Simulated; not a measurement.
An input meant for C3H9Li3⁻, that is (LiMe)3 ring with one electron more (charge -1, doublet).

```yaml
crystal:
  periodic: [false, false, false]
  atoms:
    - {symbol: Li, position_ang: [-0.312295, -0.046680, 1.495321]}
    - {symbol: C, position_ang: [-0.994606, 1.849398, 1.063702]}
    - {symbol: Li, position_ang: [-0.342429, 1.237244, -0.802783]}
    - {symbol: C, position_ang: [0.444162, 0.069945, -2.301296]}
    - {symbol: Li, position_ang: [0.646543, -1.195985, -0.672921]}
    - {symbol: C, position_ang: [0.544658, -1.920450, 1.240008]}
    - {symbol: H, position_ang: [-0.607382, 2.046961, 2.097485]}
    - {symbol: H, position_ang: [-0.823053, 2.843864, 0.575939]}
    - {symbol: H, position_ang: [-2.105174, 1.811216, 1.193026]}
    - {symbol: H, position_ang: [-0.403579, 0.491533, -2.902334]}
    - {symbol: H, position_ang: [1.331483, 0.674964, -2.315470]}
    - {symbol: H, position_ang: [1.331483, 0.674964, -2.615470]}
    - {symbol: H, position_ang: [-0.044941, -2.833306, 0.969823]}
    - {symbol: H, position_ang: [1.614550, -2.233126, 1.120945]}
    - {symbol: H, position_ang: [0.441155, -1.884199, 2.354570]}
basis:
  gaussian: {orbitals: 6-31G}
total_charge: -1
magnetization: {spin_polarized: true, initial_magnetization: 1}
hamiltonian: {xc: {name: B2PLYP}}
scf: {omitted_lower_state_checks: [starts]}
```

```sh
$ dft run in.yaml --threads 4 --pin off --events-out ev --progress --plain --max-ram 3916MiB
```

It prints (some lines left out):

```
Functional definition: B2PLYP
1047 factors; integrals over basis functions are off by at most 2.0e-4 eV
mean field evaluation 1: about -3834.7154 eV, gradient 3.1e1 eV
mean field evaluation 2: about -3834.7304 eV, gradient 3.1e1 eV
mean field evaluation 4: about -3840.5732 eV, gradient 1.8e0 eV
mean field evaluation 8: about -3840.6725 eV, gradient 1.6e-1 eV
mean field evaluation 16: about -3840.6758 eV, gradient 4.7e-3 eV
mean field -3840.67583123 eV, -141.1422334942 hartree, gradient 9.4e-6 eV, S^2 0.751816; 0 other end points of the search recorded, 0 dependent functions left out
3 core orbitals not correlated: weight in the atoms' cores, before any rotation towards them, 1.000 or more for the frozen orbitals, at most 0.000 for the correlated occupied ones
reference -3840.67602702 eV, -141.1422406893 hartree; 16, 15 occupied and 53, 54 virtual orbitals, 1047 factors
second order -11.08256731 eV of doubles, -0.00000000 eV of singles
Total energy: -3843.66832019 eV, -141.2522054351 hartree
Checks for a lower state left out: starts
```

In this input one atom was put on top of another. The calculation finished and met its thresholds. The result belongs to that input, not to the species as meant.

Correlated methods freeze 3 core orbitals; core or outer-core shells of Li are correlated, in sets that lack core-valence functions. The highest occupied level of an anion often lies above zero with these methods, and sets without diffuse functions describe the outer electron poorly.

The calculation behind this (15 atoms in its input) took 2.6 s of wall time on 4 threads of Arm Neoverse V1. The host was shared, and the program was a development build.
